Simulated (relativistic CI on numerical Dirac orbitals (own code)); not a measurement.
**Electric-dipole transitions in Ds83+**

These numbers are calculated, not measured: Dirac-Coulomb-Breit CI, separate exchange-only KLI orbitals for each configuration, QED by a radiative potential, unscaled Slater integrals (own radial code, finite nucleus).

Configurations in the expansion (outside the closed core [Ne]): 3s2 3p6 3d9, 3s2 3p5 3d10, 3s 3p6 3d10, 3s2 3p6 3d8 4s, 3s2 3p6 3d8 4p, 3s2 3p6 3d8 4d, 3s2 3p4 3d10 4s, 3s2 3p5 3d9 4s, 3s2 3p6 3d8 4f, 3s2 3p6 3d7 4s2, 3s2 3p4 3d10 4p, 3s2 3p5 3d9 4p, 3s2 3p6 3d7 4s 4p, 3s2 3p4 3d10 4d, 3s 3p5 3d10 4s, 3s2 3p6 3d7 4s 4d. Levels of other configurations are missing.

```
λ vac (nm)                        Lower                         Upper   A (s⁻¹)  E lower (eV)  E upper (eV)
   0.21324       3s2 3p6 3d9 2D_5/2 [1]  3s2 3p6 3d8 4f 2F°_7/2 [153]  1.00e+15          0.00       5814.22
   0.21382       3s2 3p6 3d9 2D_5/2 [1]  3s2 3p6 3d8 4f 2F°_7/2 [152]  9.94e+14          0.00       5798.57
   0.21383       3s2 3p6 3d9 2D_5/2 [1]  3s2 3p6 3d8 4f 2D°_5/2 [151]  1.70e+15          0.00       5798.38
   0.21460       3s2 3p6 3d9 2D_5/2 [1]  3s2 3p6 3d8 4f 2D°_3/2 [150]  5.18e+14          0.00       5777.45
   0.21471       3s2 3p6 3d9 2D_5/2 [1]  3s2 3p6 3d8 4f 2P°_3/2 [148]  5.57e+14          0.00       5774.39
   0.24814       3s2 3p6 3d9 2D_3/2 [2]   3s2 3p5 3d9 4s 2F°_5/2 [81]  2.64e+14        438.45       5435.00
   0.24852       3s2 3p6 3d9 2D_5/2 [1]   3s2 3p6 3d8 4p 2D°_5/2 [40]  2.69e+14          0.00       4988.89
   0.24904     3s2 3p5 3d10 2P°_3/2 [3]  3s2 3p4 3d10 4s 2P_3/2 [182]  3.60e+14       1099.41       6077.84
   0.24931       3s2 3p6 3d9 2D_5/2 [1]   3s2 3p5 3d9 4s 2F°_7/2 [36]  2.27e+14          0.00       4973.02
   0.27190       3s2 3p6 3d9 2D_5/2 [1]   3s2 3p6 3d8 4p 2F°_7/2 [30]  7.55e+13          0.00       4559.95
   0.39579       3s2 3p6 3d9 2D_3/2 [2]      3s2 3p5 3d10 2P°_1/2 [4]  1.96e+14        438.45       3571.05
   0.42230     3s2 3p5 3d10 2P°_3/2 [3]       3s 3p6 3d10 2S_1/2 [10]  2.25e+14       1099.41       4035.35
    1.0496  3s2 3p6 3d8 4p 4D°_7/2 [11]    3s2 3p6 3d8 4d 4P_5/2 [66]  3.56e+13       4095.24       5276.55
    1.0511  3s2 3p6 3d8 4p 4D°_7/2 [11]    3s2 3p6 3d8 4d 4F_7/2 [65]  1.92e+13       4095.24       5274.85
    1.0530  3s2 3p6 3d8 4p 2G°_9/2 [12]    3s2 3p6 3d8 4d 4F_7/2 [65]  1.21e+13       4097.42       5274.85
    1.0534  3s2 3p6 3d8 4p 2P°_3/2 [13]    3s2 3p6 3d8 4d 2D_3/2 [69]  2.39e+13       4112.00       5289.01
    1.0538  3s2 3p6 3d8 4p 4D°_7/2 [11]    3s2 3p6 3d8 4d 2G_9/2 [64]  1.02e+13       4095.24       5271.80
    1.0557  3s2 3p6 3d8 4p 2G°_9/2 [12]    3s2 3p6 3d8 4d 2G_9/2 [64]  1.66e+13       4097.42       5271.80
    1.0559  3s2 3p6 3d8 4p 2P°_1/2 [15]    3s2 3p6 3d8 4d 2D_3/2 [71]  2.73e+13       4149.40       5323.65
    1.0573  3s2 3p6 3d8 4p 2F°_5/2 [14]    3s2 3p6 3d8 4d 2G_7/2 [68]  2.41e+13       4113.20       5285.87
    1.0606  3s2 3p6 3d8 4p 4G°_7/2 [24]   3s2 3p6 3d8 4d 4H_9/2 [119]  2.47e+13       4533.28       5702.26
    1.0621  3s2 3p6 3d8 4p 2G°_9/2 [12]   3s2 3p6 3d8 4d 2H_11/2 [63]  2.48e+13       4097.42       5264.73
    1.0627  3s2 3p6 3d8 4p 2D°_5/2 [27]   3s2 3p6 3d8 4d 2F_7/2 [128]  1.96e+13       4552.47       5719.19
    1.0641  3s2 3p6 3d8 4p 2H°_9/2 [28]  3s2 3p6 3d8 4d 2I_11/2 [129]  2.47e+13       4554.68       5719.88
    1.0936    3s2 3p6 3d8 4s 2F_7/2 [6]   3s2 3p5 3d9 4s 2D°_5/2 [51]  3.35e+13       3905.06       5038.74
    1.0970    3s2 3p6 3d8 4s 4F_9/2 [5]   3s2 3p5 3d9 4s 4D°_7/2 [50]  1.68e+13       3899.10       5029.36
    1.1028    3s2 3p6 3d8 4s 2F_7/2 [6]   3s2 3p5 3d9 4s 4D°_7/2 [50]  9.71e+12       3905.06       5029.36
    1.1055    3s2 3p6 3d8 4s 2D_3/2 [8]   3s2 3p6 3d8 4p 2P°_3/2 [52]  1.71e+13       3919.90       5041.40
    1.1100   3s2 3p6 3d8 4s 4F_5/2 [17]   3s2 3p6 3d8 4p 4D°_3/2 [91]  2.73e+13       4339.89       5456.87
    1.1116   3s2 3p6 3d8 4s 2G_7/2 [21]  3s2 3p6 3d8 4p 2F°_5/2 [101]  2.91e+13       4362.16       5477.52
    1.1142   3s2 3p6 3d8 4s 2G_7/2 [21]   3s2 3p6 3d8 4p 2G°_7/2 [99]  1.46e+13       4362.16       5474.97
    1.1158    3s2 3p6 3d8 4s 4F_9/2 [5]   3s2 3p6 3d8 4p 4F°_9/2 [45]  1.60e+13       3899.10       5010.31
    1.1159    3s2 3p6 3d8 4s 2S_1/2 [9]   3s2 3p6 3d8 4p 2P°_3/2 [54]  2.61e+13       3954.24       5065.26
    1.1167   3s2 3p6 3d8 4s 2G_9/2 [20]   3s2 3p6 3d8 4p 2G°_9/2 [96]  1.34e+13       4360.18       5470.45
    1.1170    3s2 3p6 3d8 4s 2D_5/2 [7]   3s2 3p6 3d8 4p 2D°_5/2 [48]  1.78e+13       3916.70       5026.72
    1.1205    3s2 3p6 3d8 4s 2D_5/2 [7]   3s2 3p6 3d8 4p 2F°_7/2 [47]  1.82e+13       3916.70       5023.25
    1.1218    3s2 3p6 3d8 4s 2F_7/2 [6]   3s2 3p6 3d8 4p 4F°_9/2 [45]  8.61e+12       3905.06       5010.31
    1.1228   3s2 3p6 3d8 4s 4P_5/2 [18]   3s2 3p6 3d8 4p 4D°_7/2 [94]  2.02e+13       4354.73       5458.97
    1.1249  3s2 3p5 3d9 4s 4F°_9/2 [35]  3s2 3p5 3d9 4p 4G_11/2 [179]  1.90e+13       4961.59       6063.81
    1.1249   3s2 3p6 3d8 4s 2F_5/2 [33]  3s2 3p6 3d8 4p 2G°_7/2 [167]  2.20e+13       4789.16       5891.31
    1.1254   3s2 3p6 3d8 4s 4F_7/2 [16]   3s2 3p6 3d8 4p 4G°_9/2 [84]  2.18e+13       4337.93       5439.64
    1.1258    3s2 3p6 3d8 4s 4F_9/2 [5]  3s2 3p6 3d8 4p 4G°_11/2 [43]  2.17e+13       3899.10       5000.39
    1.1277       3s2 3p6 3d9 2D_5/2 [1]      3s2 3p5 3d10 2P°_3/2 [3]  9.13e+12          0.00       1099.41
    1.1285   3s2 3p6 3d8 4s 2G_9/2 [20]  3s2 3p6 3d8 4p 2H°_11/2 [93]  2.16e+13       4360.18       5458.88
    1.1409    3s2 3p6 3d8 4s 2F_7/2 [6]   3s2 3p5 3d9 4s 4D°_7/2 [42]  6.58e+12       3905.06       4991.75
```

Terms are leading LS components. Brackets give the number of a level in order of energy, since labels repeat. The list gives strong lines, with weight on those to low levels, without lines whose two gauges differ by over a factor of 2.5, among the lowest 200 of 924 levels, so that lines to higher ones, which can be the strongest, are missing. Levels whose partners in the same complex of configurations lie outside the list can be far off, and so can their lines. Rates are taken at the computed energies, electric ones in the length gauge.

At this charge energies of transitions that change n are usually good to better than 1 %, and those within a shell (Δn = 0) to a few per cent.

LS names give the leading component of a level, which can be under half, so a name can repeat, a term be missing and a line seem to break the LS rules.

Cost: the run behind this took 1.1 s of wall time on one thread (processor not recorded).
